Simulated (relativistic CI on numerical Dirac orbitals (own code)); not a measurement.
Calculated at this level of theory: Dirac-Coulomb-Breit CI, orbitals from a KLI potential per configuration, model QED (radiative potential, 1s self-energy scaled to tabulated hydrogen-like ionisation energies up to Z = 110 and extrapolated), unscaled Slater integrals (own radial code, finite nucleus).

CI space (outside the closed core [Ne]): 3s2 3p6 3d10, 3s2 3p6 3d9 4s, 3s2 3p6 3d9 4p, 3s2 3p6 3d9 4d, 3s2 3p6 3d8 4s2, 3s2 3p5 3d10 4s, 3s2 3p6 3d9 4f, 3s2 3p6 3d8 4s 4p, 3s2 3p5 3d10 4p, 3s2 3p6 3d8 4s 4d, 3s2 3p6 3d8 4p2, 3s2 3p6 3d9 5s, 3s2 3p5 3d9 4s2, 3s2 3p5 3d10 4d, 3s2 3p6 3d9 5p, 3s2 3p6 3d8 4p 4d, 3s2 3p5 3d10 4f, 3s2 3p5 3d9 4s 4p, 3s2 3p6 3d9 5d, 3s2 3p6 3d9 5f, 3s2 3p6 3d9 5g, 3s2 3p6 3d8 4d2, 3s 3p6 3d10 4s, 3s2 3p5 3d9 4s 4d, 3s2 3p5 3d9 4p2, 3s2 3p4 3d10 4s2, 3s2 3p6 3d9 6s, 3s2 3p6 3d9 6p, 3s 3p6 3d9 4s2, 3s2 3p5 3d10 5s, 3s2 3p5 3d9 4p 4d, 3s 3p6 3d10 4p, 3s2 3p6 3d9 6d, 3s2 3p4 3d10 4s 4p, 3s2 3p5 3d10 5p, 3s2 3p5 3d9 4d2. Levels of other configurations are missing.

At this charge energies of transitions that change n are usually good to better than 1 %, and those within a shell (Δn = 0) to a few per cent.

Outline of the computed level scheme of Og XCI. Lowest level of each configuration: 3s2 3p6 3d10 1S_0 at 0.00 eV; 3s2 3p6 3d9 4s 3D_3 at 4234.35 eV; 3s2 3p6 3d9 4p 3P°_2 at 4448.99 eV; 3s2 3p5 3d10 4s 3P°_2 at 5573.29 eV; 3s2 3p5 3d10 4p 3P_1 at 5786.70 eV; 3s2 3p6 3d9 4d 3P_1 at 6114.85 eV; 3s2 3p6 3d9 4f 3P°_0 at 6630.71 eV.

Some strong electric-dipole decays among the lowest 45 levels: 3s2 3p5 3d10 4s 1P°_1 → 3s2 3p6 3d10 1S_0 (3.4e+14 s⁻¹); 3s2 3p6 3d9 4p 3D°_1 → 3s2 3p6 3d10 1S_0 (1.2e+14 s⁻¹); 3s2 3p6 3d9 4p 1P°_1 → 3s2 3p6 3d10 1S_0 (8.1e+13 s⁻¹); 3s2 3p6 3d9 4d 3P_1 → 3s2 3p6 3d9 4p 3P°_2 (6.5e+13 s⁻¹); 3s2 3p6 3d9 4p 1P°_1 → 3s2 3p6 3d9 4s 1D_2 (5.8e+13 s⁻¹); 3s2 3p6 3d9 4d 3G_3 → 3s2 3p6 3d9 4p 3F°_2 (5.7e+13 s⁻¹); 3s2 3p6 3d9 4d 3G_4 → 3s2 3p6 3d9 4p 3F°_3 (5.7e+13 s⁻¹); 3s2 3p6 3d9 4p 3F°_3 → 3s2 3p6 3d9 4s 3D_2 (5.1e+13 s⁻¹).

LS names give the leading component of a level, which can be under half, so a name can repeat, a term be missing and a line seem to break the LS rules.

Cost: the run behind this took 3.2 s of wall time on one thread (processor not recorded).
